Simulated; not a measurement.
Charge is removed step by step from the 7s1/2 level of the seaborgium ion Sg+, starting from [Rn] 5f14 6d3 7s2. Calculated with a radial shooting solver on a logarithmic mesh with Libxc functionals: Dirac Kohn-Sham, PBE, spin-unpolarised, spherical densities, finite nucleus; open shells are shared between the two j in proportion to 2j + 1; Fermi nuclear charge, rms radius 5.97 fm (estimated from 0.836 A^(1/3) + 0.57 fm).

removed (e)	E - E(0) (eV)	eigenvalue (eV)	E minus straight line (eV)
0	0.000	-14.186	0.000
0.1	1.455	-14.915	-0.336
0.2	2.983	-15.651	-0.599
0.3	4.585	-16.392	-0.788
0.4	6.262	-17.139	-0.903
0.5	8.013	-17.891	-0.943
0.6	9.840	-18.648	-0.907
0.7	11.743	-19.411	-0.796
0.8	13.722	-20.178	-0.608
0.9	15.779	-20.951	-0.343
1	17.913	-21.728	0.000

Removing the whole electron costs 17.913 eV by Delta-SCF, against 14.186 eV from minus the eigenvalue at the starting occupation. Slater's transition state (half an electron removed) gives 17.891 eV. Integrating minus the eigenvalue over the occupation (Janak's theorem) gives 17.913 eV. The mean slope of the eigenvalue, de/dn, is 7.54 eV per electron. Ionisation energy of Sg+ in the NIST Atomic Spectra Database: 17.1 eV (semi-empirical).

Beside tabulated values, note that spin-unpolarised runs miss the spin-polarisation part of the exchange energy of open shells.

Time and hardware: 11 timed runs behind this took 0.23 s of wall time each, on one thread (processor not recorded).
